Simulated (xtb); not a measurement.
xtb input (GFN1-xTB):

```bash
xtb mol.xyz --gfn 1 --sp --chrg 1 --uhf 0
```
mol.xyz:
```
7

Si     1.19539252    -0.12168310     0.01645495
Si    -1.16229105     0.12120571    -0.02749547
H      2.12967456     0.96629337     0.36680398
H      1.89726773    -1.39723520    -0.22779539
H     -1.45318068    -0.20595896     1.38667991
H     -1.39983874     1.52947855    -0.38173963
H     -1.63734345    -0.88589432    -0.98938161
```

End of the output:

```
         :::::::::::::::::::::::::::::::::::::::::::::::::::::
         ::                     SUMMARY                     ::
         :::::::::::::::::::::::::::::::::::::::::::::::::::::
         :: total energy              -5.883712356045 Eh    ::
         :: gradient norm              0.016150270220 Eh/a0 ::
         :: HOMO-LUMO gap              2.688479743891 eV    ::
         ::.................................................::
         :: SCC energy                -5.929945552713 Eh    ::
         :: -> electrostatic           0.105212722798 Eh    ::
         :: repulsion energy           0.048092031487 Eh    ::
         :: dispersion energy         -0.001858834818 Eh    ::
         :: halogen bond corr.         0.000000000000 Eh    ::
         :: add. restraining           0.000000000000 Eh    ::
         :: total charge               1.000000000000 e     ::
         :::::::::::::::::::::::::::::::::::::::::::::::::::::

           -------------------------------------------------
          |                Property Printout                |
           -------------------------------------------------

    * Orbital Energies and Occupations

         #    Occupation            Energy/Eh            Energy/eV
      -------------------------------------------------------------
         1        2.0000           -0.8751858             -23.8150
         2        2.0000           -0.8189677             -22.2852
         3        2.0000           -0.6778939             -18.4464
         4        2.0000           -0.6674427             -18.1620
         5        2.0000           -0.6664977             -18.1363
         6        2.0000           -0.6187861             -16.8380 (HOMO)
         7                         -0.5199863             -14.1495 (LUMO)
         8                         -0.4763473             -12.9621
         9                         -0.4539101             -12.3515
        10                         -0.4303328             -11.7100
        11                         -0.4085300             -11.1167
        12                         -0.4012510             -10.9186
        13                         -0.3708345             -10.0909
        14                         -0.3534224              -9.6171
        15                         -0.3338674              -9.0850
        16                         -0.2566078              -6.9827
        17                         -0.2536184              -6.9013
       ...                                ...                  ...
        28                          1.3593091              36.9887
Note: The following floating-point exceptions are signalling: IEEE_DENORMAL
normal termination of xtb
      -------------------------------------------------------------
                  HL-Gap            0.0987998 Eh            2.6885 eV
             Fermi-level           -0.5693862 Eh          -15.4938 eV

  Mulliken/CM5 charges         n(s)   n(p)   n(d)
     1Si    0.56716  0.39976   1.550  1.493  0.389
     2Si    0.42599  0.17976   1.386  1.729  0.458
     3H     0.01074  0.09267   0.989  0.000  0.000
     4H     0.01074  0.09267   0.989  0.000  0.000
     5H    -0.01113  0.07127   1.011  0.000  0.000
     6H    -0.00176  0.08194   1.002  0.000  0.000
     7H    -0.00176  0.08194   1.002  0.000  0.000

Wiberg/Mayer (AO) data.
largest (>0.10) Wiberg bond orders for each atom

 ---------------------------------------------------------------------------
     #   Z sym  total        # sym  WBO       # sym  WBO       # sym  WBO
 ---------------------------------------------------------------------------
     1  14 Si   2.976 --     2 Si   0.953     3 H    0.895     4 H    0.895
     2  14 Si   3.667 --     1 Si   0.953     7 H    0.859     6 H    0.859
                             5 H    0.858
     3   1 H    0.995 --     1 Si   0.895
     4   1 H    0.995 --     1 Si   0.895
     5   1 H    0.991 --     2 Si   0.858
     6   1 H    0.991 --     2 Si   0.859
     7   1 H    0.991 --     2 Si   0.859
 ---------------------------------------------------------------------------

Topologies differ in total number of bonds
Writing topology from bond orders to xtbtopo.mol

 dipole moment from electron density (au)
     X       Y       Z
   0.3933  -0.0245  -0.0562  total (Debye):    1.012

           -------------------------------------------------
          | TOTAL ENERGY               -5.883712356045 Eh   |
          | GRADIENT NORM               0.016150270220 Eh/α |
          | HOMO-LUMO GAP               2.688479743891 eV   |
           -------------------------------------------------

------------------------------------------------------------------------
------------------------------------------------------------------------
 total:
 SCF:
```
